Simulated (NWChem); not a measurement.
System: GaH4SCl; SMILES of its parts S.[GaH2][Cl]

The following NWChem deck was run.

```
start job
memory heap 200 mb stack 900 mb global 1100 mb
geometry units angstroms noautoz
  Ga     0.849907     0.265695     0.032780
  H      1.335094     0.150653    -1.449065
  H      1.694221     0.107983     1.339258
  Cl    -0.977880     1.459526     0.286721
  S     -0.415007    -2.042906     0.160097
  H     -1.132161    -1.675432     1.245490
  H     -1.387617    -1.640701    -0.688254
end
basis spherical
  * library def2-svp
end
dft
  xc xpbe96 cpbe96
  iterations 150
  mulliken
end
task dft energy
```

NWChem printed, in part:

```
             Northwest Computational Chemistry Package (NWChem) 7.3.0
             --------------------------------------------------------

 C1  symmetry detected

                             Geometry "geometry" -> ""
                             -------------------------

 Output coordinates in angstroms (scale by  1.889725989 to convert to a.u.)

  No.       Tag          Charge          X              Y              Z
 ---- ---------------- ---------- -------------- -------------- --------------
    1 Ga                  31.0000     0.81076493     0.28432440    -0.00005029
    2 H                    1.0000     1.47761298     0.13040213    -1.40579825
    3 H                    1.0000     1.47735878     0.13058788     1.40588061
    4 Cl                  17.0000    -1.00272658     1.52600565    -0.00003982
    5 S                   16.0000    -0.51982146    -1.99062515    -0.00028913
    6 H                    1.0000    -1.35957905    -1.58615028     0.97880853
    7 H                    1.0000    -1.36561048    -1.58098977    -0.97202894

 Effective nuclear repulsion energy (a.u.)     328.8009685912

  pbe96 is a nonlocal functional; adding pw91lda local functional.

                                 NWChem DFT Module
                                 -----------------

 Summary of "ao basis" -> "ao basis" (spherical)
 ------------------------------------------------------------------------------
       Tag                 Description            Shells   Functions and Types
 ---------------- ------------------------------  ------  ---------------------
 Ga                         def2-svp                12       32   5s4p3d
 H                          def2-svp                 3        5   2s1p
 Cl                         def2-svp                 8       18   4s3p1d
 S                          def2-svp                 8       18   4s3p1d

            General Information
            -------------------
          SCF calculation type: DFT
          Wavefunction type:  closed shell.
          No. of atoms     :     7
          No. of electrons :    68
           Alpha electrons :    34
            Beta electrons :    34
          Charge           :     0
          Spin multiplicity:     1
          Use of symmetry is: off; symmetry adaption is: off
          Maximum number of iterations: 150
          AO basis - number of functions:    88
                     number of shells:    40
          Convergence on energy requested:  1.00D-06
          Convergence on density requested:  1.00D-05
          Convergence on gradient requested:  5.00D-04

              XC Information
              --------------
          PerdewBurkeErnzerhof Exchange Functional  1.000
            Perdew 1991 LDA Correlation Functional  1.000 local
           PerdewBurkeErnz. Correlation Functional  1.000 non-local

             Grid Information
             ----------------
          Grid used for XC integration:  medium
          Radial quadrature: Mura-Knowles
          Angular quadrature: Lebedev.
          Tag              B.-S. Rad. Rad. Pts. Rad. Cut. Ang. Pts.
          ---              ---------- --------- --------- ---------
          Ga                  1.30      112           9.0       590
          H                   0.35       45          11.0       434
          Cl                  1.00       88          10.0       590
          S                   1.00       88          10.0       590
          Grid pruning is: on
          Number of quadrature shells:   468
          Spatial weights used:  Erf1

      Superposition of Atomic Density Guess
      -------------------------------------

 Sum of atomic energies:       -2781.64381474

      Non-variational initial energy
      ------------------------------

 Total energy =   -2782.189009
 1-e energy   =   -4527.020311
 2-e energy   =    1416.030333
 HOMO         =      -0.335313
 LUMO         =       0.057287

     ---------------------------------------------
      Total Density - Mulliken Population Analysis
     ---------------------------------------------

    Atom       Charge   Shell Charges
 -----------   ------   -------------------------------------------------------
    1 Ga  31    30.30   2.00  2.00  2.00  0.95  0.18  6.00  5.98  0.67  0.45  8.09  1.83  0.15
    2 H    1     1.19   0.70  0.49  0.01
    3 H    1     1.19   0.70  0.49  0.01
    4 Cl  17    17.58   2.00  1.99  1.23  0.72  5.94  2.21  3.47  0.01
    5 S   16    16.14   2.00  1.99  1.18  0.62  5.94  1.73  2.65  0.03
    6 H    1     0.79   0.57  0.19  0.03
    7 H    1     0.79   0.57  0.19  0.03

   convergence    iter        energy       DeltaE   RMS-Dens  Diis-err
 ---------------- ----- ----------------- --------- --------- ---------
 d= 0,ls=0.0,diis     1  -2784.4554677338 -3.11D+03  1.51D-02  4.90D-01
 d= 0,ls=0.0,diis     2  -2784.4552699786  1.98D-04  1.00D-02  3.83D-01
 d= 0,ls=0.0,diis     3  -2784.5062449414 -5.10D-02  3.45D-03  5.73D-02
 d= 0,ls=0.0,diis     4  -2784.5146896607 -8.44D-03  6.73D-04  9.04D-03
 d= 0,ls=0.0,diis     5  -2784.5154559864 -7.66D-04  1.89D-04  3.87D-04
  Resetting Diis
 d= 0,ls=0.0,diis     6  -2784.5154836229 -2.76D-05  5.20D-05  2.46D-05
 d= 0,ls=0.0,diis     7  -2784.5154869506 -3.33D-06  3.18D-05  1.26D-06
 d= 0,ls=0.0,diis     8  -2784.5154867498  2.01D-07  1.92D-05  2.53D-06
 d= 0,ls=0.0,diis     9  -2784.5154871662 -4.16D-07  1.91D-06  3.10D-08

         Total DFT energy =    -2784.515487166197
      One electron energy =    -4527.115587829201
           Coulomb energy =     1543.552274501548
    Exchange-Corr. energy =     -129.753142429766
 Nuclear repulsion energy =      328.800968591222

 Numeric. integr. density =       68.000034746354

                       DFT Final Molecular Orbital Analysis
                       ------------------------------------

 Vector   32  Occ=2.000000D+00  E=-2.821166D-01
              MO Center=  5.6D-01,  5.6D-01,  2.1D-03, r^2= 3.6D+00
   Bfn.  Coefficient  Atom+Function         Bfn.  Coefficient  Atom+Function
  ----- ------------  ---------------      ----- ------------  ---------------
    55      0.307731  4 Cl pz                14      0.278880  1 Ga pz
    33     -0.261129  2 H  s                 38      0.261889  3 H  s
    52      0.242269  4 Cl pz                17      0.211363  1 Ga pz
    11     -0.163223  1 Ga pz                49      0.142068  4 Cl pz
    34     -0.107053  2 H  s                 39      0.107443  3 H  s

 Vector   33  Occ=2.000000D+00  E=-2.461202D-01
              MO Center= -8.4D-01,  9.2D-01, -2.5D-05, r^2= 3.1D+00
   Bfn.  Coefficient  Atom+Function         Bfn.  Coefficient  Atom+Function
  ----- ------------  ---------------      ----- ------------  ---------------
    54      0.485222  4 Cl py                51      0.351953  4 Cl py
    53      0.332069  4 Cl px                72      0.273158  5 S  py
    50      0.245160  4 Cl px                48      0.206955  4 Cl py
    69      0.192437  5 S  py                47      0.143719  4 Cl px
    66      0.107427  5 S  py                71      0.082581  5 S  px

 Vector   34  Occ=2.000000D+00  E=-2.335341D-01
              MO Center= -2.5D-01,  1.1D+00, -4.5D-06, r^2= 3.3D+00
   Bfn.  Coefficient  Atom+Function         Bfn.  Coefficient  Atom+Function
  ----- ------------  ---------------      ----- ------------  ---------------
    55      0.548544  4 Cl pz                52      0.400520  4 Cl pz
    49      0.234397  4 Cl pz                34      0.220290  2 H  s
    39     -0.220292  3 H  s                 33      0.194959  2 H  s
    38     -0.194962  3 H  s                 14     -0.136597  1 Ga pz
    21     -0.093543  1 Ga d  1              11      0.082842  1 Ga pz

 Vector   35  Occ=0.000000D+00  E=-4.249168D-02
              MO Center= -8.8D-01, -1.8D+00,  3.7D-03, r^2= 2.6D+00
   Bfn.  Coefficient  Atom+Function         Bfn.  Coefficient  Atom+Function
  ----- ------------  ---------------      ----- ------------  ---------------
    73      0.921965  5 S  pz                80     -0.769715  6 H  s
    85      0.767282  7 H  s                 79     -0.327432  6 H  s
    84      0.327044  7 H  s                 70      0.317076  5 S  pz
    67      0.181760  5 S  pz                77     -0.154215  5 S  d  1
    17      0.125708  1 Ga pz                39     -0.088333  3 H  s

 Vector   36  Occ=0.000000D+00  E=-3.024481D-02
              MO Center= -3.0D-01, -6.9D-01, -1.1D-03, r^2= 5.9D+00
   Bfn.  Coefficient  Atom+Function         Bfn.  Coefficient  Atom+Function
  ----- ------------  ---------------      ----- ------------  ---------------
    64      0.898934  5 S  s                 85     -0.616330  7 H  s
    80     -0.611580  6 H  s                 16      0.593398  1 Ga py
    72      0.427844  5 S  py                63      0.350432  5 S  s
    71     -0.345027  5 S  px                 5     -0.245097  1 Ga s
     4      0.230544  1 Ga s                 13      0.229030  1 Ga py

 Vector   37  Occ=0.000000D+00  E=-2.231069D-02
              MO Center=  9.7D-02, -4.6D-01,  2.0D-03, r^2= 5.5D+00
   Bfn.  Coefficient  Atom+Function         Bfn.  Coefficient  Atom+Function
  ----- ------------  ---------------      ----- ------------  ---------------
    71      0.646449  5 S  px                 4     -0.580994  1 Ga s
    80      0.558631  6 H  s                 85      0.555828  7 H  s
    64     -0.491537  5 S  s                 16      0.433097  1 Ga py
    15      0.362495  1 Ga px                13      0.355252  1 Ga py
     5      0.280965  1 Ga s                 12      0.242881  1 Ga px

     ---------------------------------------------
      Total Density - Mulliken Population Analysis
     ---------------------------------------------

    Atom       Charge   Shell Charges
 -----------   ------   -------------------------------------------------------
    1 Ga  31    30.77   2.00  2.00  1.99  1.12  0.09  6.00  5.98  0.96  0.53  8.01  1.83  0.26
    2 H    1     1.09   0.70  0.38  0.01
    3 H    1     1.09   0.70  0.38  0.01
    4 Cl  17    17.29   2.00  1.98  1.27  0.69  5.93  2.14  3.27  0.01
    5 S   16    16.01   2.00  1.98  1.28  0.56  5.92  1.84  2.38  0.05
    6 H    1     0.88   0.70  0.15  0.03
    7 H    1     0.88   0.70  0.15  0.03

     -------------------------------------------
      Total Density - Lowdin Population Analysis
     -------------------------------------------

    Atom       Charge   Shell Charges
 -----------   ------   -------------------------------------------------------
    1 Ga  31    31.18   2.00  2.00  1.94  0.76  0.34  5.99  5.84  1.09  0.85  7.74  2.04  0.59
    2 H    1     1.08   0.60  0.46  0.02
    3 H    1     1.08   0.60  0.46  0.02
    4 Cl  17    17.04   2.00  1.96  1.04  0.78  5.82  2.25  3.19  0.01
    5 S   16    15.66   2.00  1.95  0.97  0.63  5.81  1.88  2.36  0.06
    6 H    1     0.98   0.61  0.29  0.08
    7 H    1     0.98   0.61  0.29  0.08

     Multipole analysis of the density
     ---------------------------------

     L   x y z        total         alpha         beta         nuclear
     -   - - -        -----         -----         ----         -------
     0   0 0 0     -0.000000    -34.000000    -34.000000     68.000000

     1   1 0 0     -0.411865     -0.205933     -0.205933     -0.000000
     1   0 1 0     -1.298028     -0.649014     -0.649014      0.000000
     1   0 0 1      0.002030      0.001015      0.001015     -0.000000

     2   2 0 0    -32.195586   -105.147762   -105.147762    178.099937
     2   1 1 0      3.701006     -2.418231     -2.418231      8.537469
     2   1 0 1     -0.001528      0.002398      0.002398     -0.006324
     2   0 2 0    -33.446928   -214.104600   -214.104600    394.762273
     2   0 1 1     -0.012064      0.007833      0.007833     -0.027730
     2   0 0 2    -32.935960    -26.923480    -26.923480     20.910999
```

Level: PBE/def2-SVP. Coordinates come from a PBE0/def2-SVP optimisation.
